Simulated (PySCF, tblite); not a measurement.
Isomers of C4H15NOSi2. Level: GFN2-xTB in tblite, geometry and Hessian alike; calculated harmonic values, unscaled, isolated species. This tight-binding method is rough: wavenumbers can miss measured ones by several per cent, in bad cases by 10 to 20. Modes of hydrogen on silicon can be 10 to 20 % off. One conformer each.

Electronic energies: PBE0/pcSseg-1 single points on the GFN2-xTB geometries (PySCF, gas phase).

```csv
SMILES,"electronic energy, lowest = 0 (kcal/mol)"
CCN[SiH2][C@@H](C)O[SiH3],21.8
CCO[SiH2]CN(C)[SiH3],27.9
CC(C)(CN)[SiH2]O[SiH3],0.0
```

Question: How do GFN2-xTB zero-point energies change the relative energies?

Answer: 
```json
{"SMILES": "CC(C)(CN)[SiH2]O[SiH3]", "ZPE (kcal/mol)": "114.2", "of it from modes above 1550 cm⁻¹": "62.4", "electronic (kcal/mol)": "0.0", "with ZPE, lowest = 0 (kcal/mol)": "0.0", "lowest mode (cm⁻¹)": "10i", "rings": "0"}
{"SMILES": "CCN[SiH2][C@@H](C)O[SiH3]", "ZPE (kcal/mol)": "113.5", "of it from modes above 1550 cm⁻¹": "59.3", "electronic (kcal/mol)": "21.8", "with ZPE, lowest = 0 (kcal/mol)": "21.1", "lowest mode (cm⁻¹)": "22", "rings": "0"}
{"SMILES": "CCO[SiH2]CN(C)[SiH3]", "ZPE (kcal/mol)": "113.6", "of it from modes above 1550 cm⁻¹": "58.3", "electronic (kcal/mol)": "27.9", "with ZPE, lowest = 0 (kcal/mol)": "27.3", "lowest mode (cm⁻¹)": "11", "rings": "0"}
```

The zero-point energies span 0.7 kcal/mol, from `CCN[SiH2][C@@H](C)O[SiH3]` to `CC(C)(CN)[SiH2]O[SiH3]`. Slightly imaginary modes are left out of the zero-point energy: `CC(C)(CN)[SiH2]O[SiH3]` 9.8i cm⁻¹. The order is unchanged.

Question: And how do the electronic energies of GFN2-xTB itself compare?

Answer: `CC(C)(CN)[SiH2]O[SiH3]` 0.0; `CCN[SiH2][C@@H](C)O[SiH3]` 16.6; `CCO[SiH2]CN(C)[SiH3]` 19.7 kcal/mol, lowest = 0. Against the energies above, taken from the same isomer `CC(C)(CN)[SiH2]O[SiH3]`, the largest difference is 8.2 kcal/mol.

Wall time of the runs with 23 atoms in the input: PBE0/pcSseg-1 NMR shielding in PySCF (3 runs), 81 s to 2.4 min each. They ran on one thread of Arm Neoverse N1 or Intel Xeon at 2.5 GHz. Each time covers all that its run computed. The hosts were shared, so the times are rough.
